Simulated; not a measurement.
Basis sets compared for fac-Cr(maa)3 (C₁₅H₂₁CrO₉). Charge 0, multiplicity 4. Geometry PBE-D4/def2-SVP. The program on 2 threads of AMD EPYC 7R13 on a shared host and a share (18 GiB) of an NVIDIA H100 80GB HBM3; times are rough, and most runs start from earlier orbitals.

```xyz
46

C     0.692   -1.320    2.658
C     0.275   -1.958    3.962
C     2.048   -1.087    2.395
C     2.503   -0.493    1.188
C     4.332    0.252   -0.108
C    -2.999    0.425    0.265
C    -4.422   -0.016    0.013
C    -2.746    1.666    0.864
C    -1.432    2.134    1.131
C    -0.059    3.849    1.997
C     0.128   -2.355   -1.925
C     0.249   -3.837   -2.192
C     0.107   -1.450   -2.994
C    -0.002   -0.046   -2.808
C    -0.117    2.098   -3.792
Cr   -0.180   -0.276    0.086
O    -0.285   -1.037    1.865
O     3.842   -0.336    1.099
O     1.796   -0.103    0.212
O    -2.102   -0.424   -0.109
O    -1.368    3.353    1.709
O    -0.342    1.538    0.884
O     0.050   -2.042   -0.676
O     0.000    0.682   -3.945
O    -0.095    0.575   -1.708
H    -0.441   -1.291    4.485
H    -0.269   -2.901    3.749
H     1.132   -2.171    4.626
H     2.808   -1.366    3.135
H     5.432    0.278   -0.006
H     3.936    1.279   -0.245
H     4.042   -0.349   -0.994
H    -4.551   -0.244   -1.065
H    -4.613   -0.961    0.562
H    -5.164    0.742    0.321
H    -3.580    2.318    1.149
H    -0.207    4.840    2.464
H     0.546    3.948    1.073
H     0.482    3.174    2.692
H     1.140   -4.234   -1.664
H    -0.632   -4.357   -1.764
H     0.325   -4.071   -3.270
H     0.177   -1.816   -4.026
H    -0.114    2.514   -4.816
H     0.731    2.510   -3.208
H    -1.058    2.369   -3.269
```

Single mean-field runs in def2-SVP, def2-TZVP are fitted with def2-universal-jkfit.

Binding counts from free atoms (C triplet, Cr septet, O triplet, H doublet) in the same basis, without a counterpoise term.

```csv
level,functions,energy (Eh),HOMO (eV),LUMO (eV),binding per atom (eV),wall time
PBE-D4/def2-SVP,472,-2303.2880,-4.47,-2.40,4.89,6 s
PBE0-D4/def2-SVP,472,-2303.3292,-6.18,-1.31,4.74,7.5 s
```

Problem. Estimate the rows for PBE-D4/def2-TZVP (with forces), PBE0-D4/def2-TZVP.

Solution. 
```json
{"level": "PBE-D4/def2-TZVP (with forces)", "functions": "915", "energy (Eh)": "-2304.8467", "HOMO (eV)": "-4.48", "LUMO (eV)": "-2.45", "binding per atom (eV)": "4.81", "wall time": "11 s"}
{"level": "PBE0-D4/def2-TZVP", "functions": "915", "energy (Eh)": "-2304.8788", "HOMO (eV)": "-6.22", "LUMO (eV)": "-1.32", "binding per atom (eV)": "4.66", "wall time": "9.1 s"}
```
